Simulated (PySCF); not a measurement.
A mixed set of molecules.

All values: PBE0/def2-SVPD (PySCF) at GFN2-xTB geometries, gas phase, one conformer each. Core orbitals are frozen in the response; Δα² is half the sum of the squared differences of the principal polarisabilities.

Question: Rank by polarisability anisotropy Δα, highest first.
A. `[CH3:1][C:2]1=[CH:3][CH2:4][CH2:5][SiH2:6][S:7]1` with C2–C3–C4–C5 63°, C3–C4–C5–Si6 -64°, C4–C5–Si6–S7 17°, C5–Si6–S7–C2 29°
B. `[CH3:1][C:2]#[C:3][C@@:4]([SiH3:5])([C:6]#[N:7])[CH:8]=[O:9]` with C3–C4–C8–O9 -169°
C. `[CH3:1][C:2]#[C:3][CH2:4][S:5][SiH2:6][CH3:7]` with C3–C4–S5–Si6 66°, C4–S5–Si6–C7 176°
D. `[CH:1]#[C:2][Si:3]([CH3:4])([CH3:5])[S:6][CH3:7]` with C2–Si3–S6–C7 -55°
E. `[CH2:1]=[CH:2][SiH2:3]/[CH:4]=[CH:5]\[S:6][CH3:7]` with C1–C2–Si3–C4 131°, C2–Si3–C4–C5 178°, C4–C5–S6–C7 180°

Answer: E (11.77 Å³), C (6.41 Å³), B (5.61 Å³), A (4.70 Å³), D (2.72 Å³).

Question: Rank by HOMO energy, lowest first.
A. `CC1=CCC[SiH2]S1`
B. `C=C[SiH2]/C=C\SC`
C. `CC#C[C@@]([SiH3])(C#N)C=O`
D. `CC#CCS[SiH2]C`

Answer: C (-7.77 eV), D (-6.72 eV), A (-6.40 eV), B (-6.26 eV).

All values together:

| SMILES | formula | μ (D) | HOMO (eV) | LUMO (eV) | α (Å³) | Δα (Å³) | electrons | α per electron (Å³) |
| --- | --- | --- | --- | --- | --- | --- | --- | --- |
| CC#C[C@@]([SiH3])(C#N)C=O | C6H7NOSi | 5.79 | -7.77 | -1.68 | 15.28 | 5.61 | 72 | 0.212 |
| C=C[SiH2]/C=C\SC | C5H10SSi | 2.00 | -6.26 | -0.49 | 16.83 | 11.77 | 70 | 0.240 |
| CC1=CCC[SiH2]S1 | C5H10SSi | 1.94 | -6.40 | 0.08 | 15.30 | 4.70 | 70 | 0.219 |
| CC#CCS[SiH2]C | C5H10SSi | 1.55 | -6.72 | -0.02 | 16.14 | 6.41 | 70 | 0.231 |
| C#C[Si](C)(C)SC | C5H10SSi | 1.62 | -6.64 | -0.19 | 15.65 | 2.72 | 70 | 0.224 |

Conformers: `[CH3:1][C:2]#[C:3][C@@:4]([SiH3:5])([C:6]#[N:7])[CH:8]=[O:9]` with C3–C4–C8–O9 -169°; `[CH2:1]=[CH:2][SiH2:3]/[CH:4]=[CH:5]\[S:6][CH3:7]` with C1–C2–Si3–C4 131°, C2–Si3–C4–C5 178°, C4–C5–S6–C7 180°; `[CH3:1][C:2]1=[CH:3][CH2:4][CH2:5][SiH2:6][S:7]1` with C2–C3–C4–C5 63°, C3–C4–C5–Si6 -64°, C4–C5–Si6–S7 17°, C5–Si6–S7–C2 29°; `[CH3:1][C:2]#[C:3][CH2:4][S:5][SiH2:6][CH3:7]` with C3–C4–S5–Si6 66°, C4–S5–Si6–C7 176°; `[CH:1]#[C:2][Si:3]([CH3:4])([CH3:5])[S:6][CH3:7]` with C2–Si3–S6–C7 -55°.

Cost: 5 timed runs behind this (TDDFT PBE0/def2-SVPD; inputs of 16 to 17 atoms) needed 74 s to 1.9 min of wall time each (median 88 s), on one thread of Arm Neoverse N1 or Arm Neoverse V1. The hosts were shared with other jobs.
